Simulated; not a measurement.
Question: Successive ionisation energies (eV) of one element, from differences of total energies of ions in their ground configurations, starting at charge 23: 632.03, 750.78, 784.53, 902.85, 956.95, 1012.1, 1068.3, 1125.6, 1183.8, 1243.0. All-electron calculation, scalar-relativistic Kohn-Sham, PBE, spin-polarised, spherical densities, finite nucleus; open shells are filled with parallel spins first (spin-orbit coupling, left out, can overturn this in heavy ions); Fermi nuclear charge, rms radius 5.6915 fm. Program: a radial shooting solver on a logarithmic mesh with Libxc functionals. Which element is it?

Answer: Radon (Z = 86). The first species listed is Rn23+ in [Kr] 4d10 4f14 5s2 5p1, the last Rn32+ in [Kr] 4d10 4f8.

Run times: 11 timed runs behind this took 0.21 to 4.1 s of wall time each (median 0.22 s), on one thread (processor not recorded).
